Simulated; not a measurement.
C₆H₄BF₇O₂, SMILES `C[B-]1(F)OC(C(F)(F)F)=CC(C(F)(F)F)=[O+]1`. The species carries charge 0 and has multiplicity 1.

```xyz
20

C    -1.446   -1.669   -1.843
B    -0.196   -0.920   -1.254
F     1.001   -1.041   -1.901
O     0.077   -1.368    0.208
C     0.573   -0.574    1.054
C     1.010   -1.247    2.356
F     1.908   -2.190    2.103
F     1.549   -0.367    3.196
F    -0.040   -1.806    2.950
C     0.674    0.796    0.886
C     0.060    1.306   -0.245
C    -0.098    2.814   -0.451
F    -1.388    3.134   -0.465
F     0.443    3.175   -1.606
F     0.495    3.497    0.525
O    -0.462    0.607   -1.157
H    -1.647   -1.330   -2.862
H    -2.350   -1.507   -1.251
H    -1.261   -2.745   -1.884
H     1.099    1.435    1.642
```

Question: Give the diagnostics of a CCSD(T)/def2-TZVPP run (frozen core). (Estimate.)

Answer: The calculation gave: T1 = 0.0152, largest single amplitude 0.069, largest double 0.056, (T) share of the correlation energy 3.7 %, 12 CCSD cycles. The RHF solution is stable towards an unrestricted one. T1 lies under the customary mark of 0.02 for closed shells.
